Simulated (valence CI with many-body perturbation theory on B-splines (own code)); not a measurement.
**Es76+: what the settings do**

Computed by valence CI with perturbative core correlation (CI+MBPT): five valence electrons over a frozen Dirac-Fock core [Ar], a basis of 6 s, 6 p, 5 d, 5 f, 1 g functions for each j, with the one-electron correlation potential Σ1 (screened to all orders), the two-electron term Σ2, the three-electron term Σ3, Breit, model QED; selected single and double excitations, second order for the rest, scaled by the run's own slope (own B-spline code, finite nucleus).

No measured spectrum was set against this ion. As an estimate, large intervals hold to a few tenths of a per cent, small ones and those within an open d or f shell to about a per cent. The list stops below the first excitations out of the core. Only levels of the ground parity were solved; by the run's estimate the other parity begins above the list, which can be wrong where configurations are misplaced.

The reference run has the lowest level (3d3/2^4 3d5/2) J=5/2 and an ionisation energy of 9908.21 eV. Its largest variational space holds 10000 state functions.

Levels are named by their leading jj configuration (3d3/2^4 stands for four electrons in 3d with j = 3/2), which in mixed levels can hold well under half, so a name can repeat and another be missing. Letters in brackets count levels of one name in rising energy.

Changed runs:
A. scale of Σ1 1 → 0
B. Breit term on → off; QED terms on → off
C. correlating orbitals by l 3 3 3 3 1 → 4 4 0 0 0
D. start configuration 3d5 → 3d6 (bad on purpose)

Excitation energies of the reference run in cm⁻¹, and shifts in cm⁻¹:

```csv
Level,Reference,A,B,C
(3d3/2^3 3d5/2^2) J=5/2 [a],2118280,-5343,+33626,-2315
(3d3/2^3 3d5/2^2) J=11/2,2233500,-5332,+83682,-1805
(3d3/2^3 3d5/2^2) J=7/2 [a],2236420,-5350,+50479,-1178
(3d3/2^3 3d5/2^2) J=3/2 [a],2272630,-5377,+29669,-595
(3d3/2^3 3d5/2^2) J=9/2,2316540,-5371,+64148,-631
(3d3/2^3 3d5/2^2) J=5/2 [b],2374310,-5400,+49101,+107
(3d3/2^3 3d5/2^2) J=7/2 [b],2419290,-5403,+51126,+425
(3d3/2^3 3d5/2^2) J=1/2,2449750,-5461,+34321,+1042
(3d3/2^3 3d5/2^2) J=3/2 [b],2665060,-5519,+25144,+3470
Ionisation energy (eV),9908.21,-2.15,+6.63,-0.84
```

Run D: It gave no result: the electrons of core and valence do not add up to the charge. The program said: "core and valence hold 24 electrons, the ion has 23".

Time and hardware: 4 of the runs behind this needed 12 to 20 s of wall time each, on one thread of Arm Neoverse V1. The hosts were shared, so the times are rough.
